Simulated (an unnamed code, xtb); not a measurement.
# Redistribution: C3H7Cl + C2H4FI → C3H7I + C2H4ClF

Species: C3H7Cl (1-chloropropane) `CCCCl`, singlet; C2H4FI `CC(F)I`, singlet; C3H7I (1-iodopropane) `CCCI`, singlet; C2H4ClF (1-chloro-1-fluoroethane) `CC(F)Cl`, singlet. The partners trade Cl for I; both sit on C, so the bond types are kept.

Shapes, held fixed at every level: PBE0-D4/def2-TZVP. Flexible molecules stand in one conformer, not always the lowest. Programs: unnamed code, xtb 6.7.1. Electronic energies: no zero-point or thermal term.

```json
{"level": "GFN1-xTB", "kind": "semi-empirical", "ΔE (kJ/mol)": "-2.0", "less CCSD(T)/def2-TZVPP": "+13.1", "core time (sum over the molecules)": "–"}
{"level": "r2SCAN-D4/def2-TZVPP", "kind": "meta-GGA", "ΔE (kJ/mol)": "-12.0", "less CCSD(T)/def2-TZVPP": "+3.1", "core time (sum over the molecules)": "39 s"}
{"level": "B3LYP-D4/def2-TZVPP", "kind": "global hybrid", "ΔE (kJ/mol)": "-11.0", "less CCSD(T)/def2-TZVPP": "+4.1", "core time (sum over the molecules)": "37 s"}
{"level": "wB97M-V/def2-TZVPP", "kind": "range-separated hybrid", "ΔE (kJ/mol)": "-13.8", "less CCSD(T)/def2-TZVPP": "+1.3", "core time (sum over the molecules)": "89 s"}
{"level": "wB97X-V/def2-TZVPP", "kind": "range-separated hybrid", "ΔE (kJ/mol)": "-13.4", "less CCSD(T)/def2-TZVPP": "+1.7", "core time (sum over the molecules)": "62 s"}
{"level": "B2PLYP/def2-TZVPP", "kind": "double hybrid", "ΔE (kJ/mol)": "-12.7", "less CCSD(T)/def2-TZVPP": "+2.4", "core time (sum over the molecules)": "47 s"}
{"level": "MP2/def2-TZVPP", "kind": "perturbation theory", "ΔE (kJ/mol)": "-16.2", "less CCSD(T)/def2-TZVPP": "-1.1", "core time (sum over the molecules)": "–"}
{"level": "CCSD(T)/def2-TZVPP", "kind": "coupled cluster or CI", "ΔE (kJ/mol)": "-15.1", "less CCSD(T)/def2-TZVPP": "0.0", "core time (sum over the molecules)": "17 min"}
```

The highest level, CCSD(T)/def2-TZVPP, gives ΔE = -15.1 kJ/mol; the levels span -16.2 to -2.0. The column of differences is taken from that level and isn't an error. No measured value is set beside it here. For atoms past krypton def2 sets carry core potentials with scalar relativity. Outer-core shells of I are correlated, in sets that cover them unevenly. Core time is wall time times threads, on shared x86 and Arm servers, and rough.

Time and hardware: timed runs behind this, on various AMD EPYC, Arm Neoverse and Intel Xeon processors (where recorded). Among them: r2SCAN-D4/def2-TZVPP single point in the unnamed code (4 runs, 8 to 11 atoms), 3.5 to 7.5 s each on 2 to 4 threads; wB97M-V/def2-TZVPP single point in the unnamed code (4 runs, 8 to 11 atoms), 8.5 to 17 s each on 2 to 4 threads; CCSD(T)/def2-TZVPP single point in the unnamed code (4 runs, 8 to 11 atoms), 43 s to 7.6 min each on 2 to 4 threads. Each time covers all that its run computed. Some hosts were shared with other jobs. The unnamed code was a development build.
